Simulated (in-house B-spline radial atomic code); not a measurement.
The outermost shell (largest non-relativistic mean radius) with and without relativity; Dirac values are averaged over j. Computed with an all-electron radial atomic-structure program (B-spline basis): non-relativistic Hartree-Fock and Dirac-Hartree-Fock, averages of the configuration (point nuclei without relativity, finite nuclei with it).

For ions that NIST doesn't list, the configuration is carried over from the isoelectronic series.

```
ion      configuration  outermost shell  radius non-relativistic (bohr)  radius Dirac (bohr)  radius change (%)  level non-relativistic (eV)  level Dirac (eV)
Es+      [Rn] 5f11 7s1               7s                          4.4328               3.7483            -15.441                       -9.627           -11.468
Fm+      [Rn] 5f12 7s1               7s                          4.3993               3.7005            -15.883                       -9.698           -11.617
Md+      [Rn] 5f13 7s1               7s                          4.3671               3.6536            -16.339                       -9.768           -11.767
No+      [Rn] 5f14 7s1               7s                          4.3361               3.6073            -16.807                       -9.836           -11.919
Lr+      [Rn] 5f14 7s2               7s                          3.9452               3.3248            -15.726                      -11.091           -13.297
Rf+  [Rn] 5f14 6d1 7s2               7s                          3.8024               3.1536            -17.063                      -11.582           -14.349
Db+  [Rn] 5f14 6d2 7s2               7s                          3.6822               3.0106             -18.24                      -12.017           -15.317
Sg+  [Rn] 5f14 6d3 7s2               7s                          3.5783               2.8863            -19.339                      -12.412            -16.24
Bh+  [Rn] 5f14 6d4 7s2               7s                          3.4868               2.7757            -20.394                      -12.774           -17.138
Hs+  [Rn] 5f14 6d5 7s2               7s                          3.4051               2.6756            -21.424                      -13.110           -18.025
Mt+  [Rn] 5f14 6d6 7s2               7s                          3.3312               2.5839            -22.435                      -13.424           -18.909
Ds+  [Rn] 5f14 6d7 7s2               7s                           3.264                2.499            -23.438                      -13.720           -19.799
```

Timing: 24 timed runs behind this took 0.12 to 3.6 s of wall time each (median 1.1 s), on one thread (processor not recorded).
